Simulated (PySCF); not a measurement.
**Two-component Hartree-Fock for Ds⁶⁶⁺ (darmstadtium, charge +66)**

Start: [Kr] 4d8; 4d3/2 filled at m_j = -3/2, -1/2, +1/2, +3/2; 4d5/2 filled at m_j = -1/2, +1/2, +3/2, +5/2. Calculated with PySCF 2.14 in an even-tempered Gaussian basis (15 s from 13 bohr⁻², ratio 2.8; 14 p from 17 bohr⁻², ratio 2.8; 9 d from 17 bohr⁻², ratio 2.8; 3 f from 67 bohr⁻², ratio 3): generalised Hartree-Fock with the X2C-1e Hamiltonian and a Gaussian nucleus; one run each with spin-orbit coupling (SO) switched off, then screened by Boettger's factors.

```csv
spinor shell,electrons,"ε, spin-free (eV)","ε, screened SO (eV)",weight of nominal j (screened SO),"rms radius, screened SO (bohr)"
1s1/2,2,-187040.6,-186763.7,1.000,0.0112
2s1/2,2,-41062.3,-40970.6,1.000,0.0460
2p1/2,2,-32385.7,-39908.7,1.000,0.0376
3s1/2,2,-13843.8,-13811.9,1.000,0.118
3p1/2,2,-11475.9,-13322.2,1.000,0.111
3p3/2,4,-11475.9,-10896.7,1.000,0.134
3d3/2,4,-9936.6,-10185.9,1.000,0.114
3d5/2,6,-9936.6,-9751.4,1.000,0.120
4s1/2,2,-6282.5,-6270.9,1.000,0.245
4p1/2,2,-5435.7,-6055.9,1.000,0.240
4p3/2,4,-5435.7,-5237.2,1.000,0.279
4d3/2,4,-4839.5,-4921.9,0.999,0.262
4d5/2,4,-4839.5,-4776.0,1.000,0.272
```

Problem. Where does 2p3/2 lie, and what is the 2p spin-orbit splitting (screened SO)?

Solution. At -30156.3 eV, 9752.4 eV above 2p1/2.

```csv
quantity,spin-free,screened SO
E (hartree),-41037.94677,-41361.12414
M_J,4,4
⟨J²⟩,20.000,20.000
⟨L²⟩,12.000,13.962
⟨S²⟩,2.000,2.217
```

Each row is a mean over spinors that exchange with the open shell spreads, by up to 32.743 eV (4p3/2).

Breit and QED terms are absent; they matter most for the inner s and p1/2 levels.

Densities and radii are taken from the X2C orbitals without a picture-change correction, which distorts them close to the nucleus.

Without spin-orbit coupling the j labels of p, d and f shells carry no meaning; the spin-free column gives the mean over the occupied spinors of each nl shell.

Cost: of two timed runs behind this, the shorter needed 16 s of wall time and the longer 24 s, on one thread of AMD EPYC 7R43. The hosts were shared with other jobs, which can slow a run. Work shared with other runs, such as the integrals, isn't counted.
